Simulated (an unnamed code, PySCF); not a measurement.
C2H4BFO2, SMILES O[C@@H]1COB1F. Atoms are numbered in the order given.

```xyz
10

O      1.6523    -1.1757    -0.0585
C      0.3762    -0.7719     0.3307
C     -0.8244    -0.9898    -0.6232
O     -1.2987     0.3803    -0.5017
B     -0.2100     0.7081     0.2388
F      0.1052     1.9210     0.6412
H      2.0205    -0.5279    -0.6658
H      0.1655    -1.2310     1.3116
H     -0.5201    -1.2078    -1.6587
H     -1.6043    -1.6969    -0.3016
```
Charge 0, spin multiplicity 1.

Coordinates come from a PBE0-D3(BJ)/def2-SVP optimisation. The structure was generated by enumeration; whether it is a known compound was not checked. Other conformers were not sampled.

Two levels are set side by side: PBE-D3(BJ)/def2-SVP (unnamed code) and PBE0-D3(BJ)/def2-SVP (unnamed code). Each level has its own optimised geometry; the coordinates shown are those of the second. Frequencies come from the Hessian of PySCF at each geometry. Differences are taken from unrounded values.

```json
[
 {"quantity": "mean bond length (Å)", "PBE0-D3(BJ)": "1.293", "PBE-D3(BJ)": "1.305", "PBE-D3(BJ) minus PBE0-D3(BJ)": "0.012"},
 {"quantity": "bond O1–C2 (Å)", "PBE0-D3(BJ)": "1.394", "PBE-D3(BJ)": "1.409", "PBE-D3(BJ) minus PBE0-D3(BJ)": "0.015"},
 {"quantity": "bond C2–C3 (Å)", "PBE0-D3(BJ)": "1.549", "PBE-D3(BJ)": "1.561", "PBE-D3(BJ) minus PBE0-D3(BJ)": "0.012"},
 {"quantity": "bond C2–B5 (Å)", "PBE0-D3(BJ)": "1.594", "PBE-D3(BJ)": "1.602", "PBE-D3(BJ) minus PBE0-D3(BJ)": "0.008"},
 {"quantity": "bond C3–O4 (Å)", "PBE0-D3(BJ)": "1.455", "PBE-D3(BJ)": "1.476", "PBE-D3(BJ) minus PBE0-D3(BJ)": "0.021"},
 {"quantity": "bond O4–B5 (Å)", "PBE0-D3(BJ)": "1.357", "PBE-D3(BJ)": "1.371", "PBE-D3(BJ) minus PBE0-D3(BJ)": "0.014"},
 {"quantity": "bond B5–F6 (Å)", "PBE0-D3(BJ)": "1.316", "PBE-D3(BJ)": "1.328", "PBE-D3(BJ) minus PBE0-D3(BJ)": "0.012"},
 {"quantity": "bond O1–H7 (Å)", "PBE0-D3(BJ)": "0.961", "PBE-D3(BJ)": "0.973", "PBE-D3(BJ) minus PBE0-D3(BJ)": "0.012"},
 {"quantity": "bond C2–H8 (Å)", "PBE0-D3(BJ)": "1.103", "PBE-D3(BJ)": "1.112", "PBE-D3(BJ) minus PBE0-D3(BJ)": "0.009"},
 {"quantity": "bond C3–H9 (Å)", "PBE0-D3(BJ)": "1.101", "PBE-D3(BJ)": "1.110", "PBE-D3(BJ) minus PBE0-D3(BJ)": "0.009"},
 {"quantity": "bond C3–H10 (Å)", "PBE0-D3(BJ)": "1.101", "PBE-D3(BJ)": "1.110", "PBE-D3(BJ) minus PBE0-D3(BJ)": "0.009"},
 {"quantity": "highest harmonic wavenumber (cm⁻¹)", "PBE0-D3(BJ)": "3899", "PBE-D3(BJ)": "3719", "PBE-D3(BJ) minus PBE0-D3(BJ)": "-181"},
 {"quantity": "mean harmonic wavenumber (cm⁻¹)", "PBE0-D3(BJ)": "1308", "PBE-D3(BJ)": "1256", "PBE-D3(BJ) minus PBE0-D3(BJ)": "-51"},
 {"quantity": "zero-point energy (kcal/mol)", "PBE0-D3(BJ)": "44.86", "PBE-D3(BJ)": "43.10", "PBE-D3(BJ) minus PBE0-D3(BJ)": "-1.76"}
]
```

Exact exchange shortens and stiffens bonds; PBE has none. Differences between two approximate levels are no errors against the true value.
